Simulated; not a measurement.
Results of a calculation; reference values are marked as such.
The thorium ion Th+ inside a hard spherical wall (all orbitals vanish at R), configuration held at [Rn] 6d1 7s2 and not refilled when levels cross. Level of theory: scalar-relativistic Kohn-Sham, LDA (Slater exchange, Perdew-Wang correlation), spin-polarised, spherical densities, point nucleus; open shells are filled with parallel spins first (spin-orbit coupling, left out, can overturn this in heavy ions) (a radial shooting solver on a logarithmic mesh with Libxc functionals). Eigenvalues in eV for spin up, with the zero of energy where the potential of the charges vanishes at infinity; a dash marks a level that is unbound or too diffuse for the functional's potential to be trusted. A positive occupied level is held by the wall or, in an anion where self-interaction has pushed it up, behind a barrier. The pressure on the wall is -dE/dV.

\begin{tabular}{lrrrrrrrrr}
R (bohr) & E (hartree) & kinetic (hartree) & e(6s) & e(6p) & e(7s) & e(6d) & e(7p, empty) & e(7d, empty) & pressure (GPa) \\ \hline
free & -26434.0276 & 30840.629 & -53.722 & -30.937 & -10.458 & -9.890 & -6.117 & -2.250 & 0 \\
15 & -26434.0276 & 30840.629 & -53.722 & -30.937 & -10.458 & -9.890 & -6.117 & -2.182 & < 0.0001 \\
10 & -26434.0272 & 30840.634 & -53.700 & -30.916 & -10.440 & -9.872 & -6.044 & -1.329 & 0.0123 \\
8 & -26434.0216 & 30840.692 & -53.504 & -30.729 & -10.258 & -9.706 & -5.571 & 0.588 & 0.296 \\
7 & -26434.0051 & 30840.823 & -53.127 & -30.374 & -9.854 & -9.378 & -4.714 & 2.943 & 1.38 \\
3.5 & -26431.7794 & 30851.121 & -41.766 & -19.301 & 17.652 & 5.969 & 35.536 & 63.962 & 662 \\
3 & -26428.9783 & 30862.486 & -33.885 & -10.172 & 43.973 & 19.740 & 68.819 & 105.97 & 2230 \\
2.5 & -26421.6431 & 30889.664 & -17.518 & 10.537 & 101.09 & 50.108 & 137.00 & 187.03 & 8820 \\
1.5 & -26315.5800 & 31227.061 & 184.56 & 259.37 & 633.41 & 354.82 & 724.85 & 821.42 & 338000 \\
\end{tabular}

Run times: 9 timed runs behind this needed 0.42 to 0.48 s of wall time each (median 0.45 s), on one thread (processor not recorded).
